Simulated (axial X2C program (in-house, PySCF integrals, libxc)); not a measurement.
## Ω levels of BrDsBr from open-shell CI on d8 s0

Calculated with an in-house all-electron X2C program for linear molecules (integrals from PySCF): two-component X2C with atomic mean-field Coulomb and Gaunt terms, basis Br dyall-v3z, Ds dyall-v3z (cores contracted in-house). Orbitals come from Hartree–Fock averaged over the configuration Ds d8 s0; CI then distributes these electrons over the d, s shells of Ds.

Br–Ds–Br held linear, both bonds 2.423 Å (near the minimum of the configuration average).

Active spinors (ω > 0):

```tsv
shell	ω	ε (eV)	character
d	3/2	-12.19	97% Ds d
d	1/2	-11.55	63% Ds d, 27% Ds s, 10% Br p
d	5/2	-9.95	100% Ds d
d	1/2	-9.74	75% Ds d, 11% Ds s, 10% Br p
d	3/2	-9.18	85% Ds d, 10% Br p
s	1/2	3.11	75% Ds s, 16% Br d, 4% Ds d
```

Lowest levels of this model:

| Ω | energy (cm⁻¹) | g∥ | configuration |
| --- | --- | --- | --- |
| 4 | 0 | 9.88 | 100% d8 |
| 0 | 1584 | 0.00 | 100% d8 |
| 1 | 3272 | 2.51 | 100% d8 |
| 1 | 5532 | 2.66 | 100% d8 |
| 2 | 6429 | 5.19 | 100% d8 |
| 3 | 7064 | 6.75 | 100% d8 |
| 0 | 8900 | 0.00 | 100% d8 |
| 2 | 12828 | 4.35 | 100% d8 |
| 3 | 17824 | 7.11 | 100% d8 |
| 0 | 18184 | 0.00 | 100% d8 |
| 1 | 19846 | 2.28 | 100% d8 |
| 0 | 21646 | 0.00 | 100% d8 |
| 2 | 21693 | 4.37 | 100% d8 |
| 0 | 22131 | 0.00 | 100% d8 |
| 2 | 22880 | 4.44 | 100% d8 |
| 1 | 25501 | 3.44 | 100% d8 |

g∥ is the magnitude of 2⟨Lz + ge Sz⟩ for the +Ω component.

Q: From Ω and g∥ of the lowest level, whose 2⟨Lz + ge Sz⟩ is positive, find ⟨Sz⟩ and ⟨Lz⟩ (ge = 2.0023).

A: Ω = ⟨Lz⟩ + ⟨Sz⟩ = 4 and ⟨Lz⟩ + ge⟨Sz⟩ = 4.940, so ⟨Sz⟩ = 0.94 and ⟨Lz⟩ = 3.06.

Occupations of the active spinors in the lowest level by ω, shell by shell in order of energy: -5/2: 0.00; -3/2: 0.99 0.00; -1/2: 1.00 1.00 0.00; 1/2: 1.00 1.00 0.00; 3/2: 1.00 1.00; 5/2: 1.00. The leading determinant has weight 0.99 among 24.

This point took 13 s on 1 thread of Arm Neoverse N1, on a shared host.

There is no dynamic correlation: spin–orbit spacings and, for f shells, spacings inside one term are the most reliable numbers, splittings between terms come out too wide, and energies between configurations are not reliable, so the lowest level need not be the ground state of the molecule. For d shells the ligand-field splittings (σ, π, δ) and their order can be off by a thousand cm⁻¹ or more. At most 4 roots were kept for each Ω > 0 (twice that for Ω = 0) within 3.2 eV of the lowest, so higher up levels can be missing between those listed; levels with Ω > 0 are doubly degenerate and listed once, Ω = 0 levels singly. Some active spinors are only partly of the character that their shell is named for, so the shell names and counts are nominal. States that fill the shells left empty in the average are placed too high. The molecule was held linear; bending was not examined.
